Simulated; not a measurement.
Results of a calculation; reference values are marked as such.
All-electron atom: Mt in [Rn] 5f14 6d7 7s2 (a chosen configuration; the ground configuration is not known).

Code: a radial shooting solver on a logarithmic mesh with Libxc functionals. Model: scalar-relativistic Kohn-Sham, PBEsol, spin-polarised, spherical densities, point nucleus; open shells are filled with parallel spins first (spin-orbit coupling, left out, can overturn this in heavy ions).

Energy parts (hartree):
| part | energy |
|---|---|
| total | -43692.4479 |
| kinetic | 57344.8667 |
| electron-nucleus | -116078.4478 |
| Hartree | 15680.7483 |
| exchange-correlation | -639.6150 |

Orbitals (lengths in bohr, moments of r in powers of bohr; <r^-3> diverges for s and p1/2; r(90%) holds 90 % of the orbital's charge):
| orbital | occ. | eigenvalue (hartree) | <r^4> | r(90%) | <r^-3> |
|---|---|---|---|---|---|
| 1s up | 1 | -6599.547 | 7.257e-08 | 0.0195 | - |
| 1s down | 1 | -6599.548 | 7.257e-08 | 0.0195 | - |
| 2s up | 1 | -1325.733 | 9.016e-06 | 0.0682 | - |
| 2s down | 1 | -1325.730 | 9.016e-06 | 0.0682 | - |
| 2p up | 3 | -1008.571 | 0.00001058 | 0.0709 | 102100 |
| 2p down | 3 | -1008.568 | 0.00001058 | 0.0709 | 102100 |
| 3s up | 1 | -352.1938 | 0.0003209 | 0.166 | - |
| 3s down | 1 | -352.1926 | 0.0003209 | 0.166 | - |
| 3p up | 3 | -267.4032 | 0.0004645 | 0.182 | 26550 |
| 3p down | 3 | -267.4020 | 0.0004644 | 0.182 | 26550 |
| 3d up | 5 | -214.2551 | 0.0003718 | 0.173 | 2419 |
| 3d down | 5 | -214.2529 | 0.0003718 | 0.173 | 2419 |
| 4s up | 1 | -98.81449 | 0.006042 | 0.343 | - |
| 4s down | 1 | -98.81195 | 0.006042 | 0.343 | - |
| 4p up | 3 | -71.41897 | 0.009659 | 0.387 | 7609 |
| 4p down | 3 | -71.41665 | 0.009658 | 0.387 | 7609 |
| 4d up | 5 | -51.18385 | 0.01176 | 0.408 | 651.0 |
| 4d down | 5 | -51.18110 | 0.01176 | 0.408 | 651.0 |
| 4f up | 7 | -31.95598 | 0.01093 | 0.402 | 152.5 |
| 4f down | 7 | -31.95337 | 0.01093 | 0.402 | 152.5 |
| 5s up | 1 | -24.76588 | 0.08970 | 0.671 | - |
| 5s down | 1 | -24.75999 | 0.08971 | 0.671 | - |
| 5p up | 3 | -15.74384 | 0.1635 | 0.780 | 2125 |
| 5p down | 3 | -15.73861 | 0.1634 | 0.780 | 2124 |
| 5d up | 5 | -8.48429 | 0.2892 | 0.902 | 158.3 |
| 5d down | 5 | -8.47898 | 0.2885 | 0.902 | 158.3 |
| 5f up | 7 | -1.83376 | 0.8789 | 1.18 | 25.22 |
| 5f down | 7 | -1.82209 | 0.8593 | 1.18 | 25.34 |
| 6s up | 1 | -4.16863 | 1.730 | 1.41 | - |
| 6s down | 1 | -4.14437 | 1.706 | 1.40 | - |
| 6p up | 3 | -1.87780 | 4.713 | 1.81 | 385.4 |
| 6p down | 3 | -1.83168 | 4.636 | 1.80 | 391.9 |
| 6d up | 5 | -0.24057 | 39.32 | 3.04 | 13.93 |
| 6d down | 2 | -0.18367 | 47.81 | 3.16 | 13.64 |
| 7s up | 1 | -0.32155 | 97.70 | 3.87 | - |
| 7s down | 1 | -0.27738 | 114.4 | 4.02 | - |

The highest occupied level is 6d down at -4.998 eV. Spin moment in Bohr magnetons: 3. Summed over all electrons, <r^2> = 81.55 bohr^2, which gives a Langevin (diamagnetic) susceptibility term of -64.6 x 10^-6 cm^3/mol. The density falls to 0.001 e/bohr^3 at r = 4.52 bohr.

The calculation behind this needed 0.55 s (wall time) on one thread (processor not recorded).
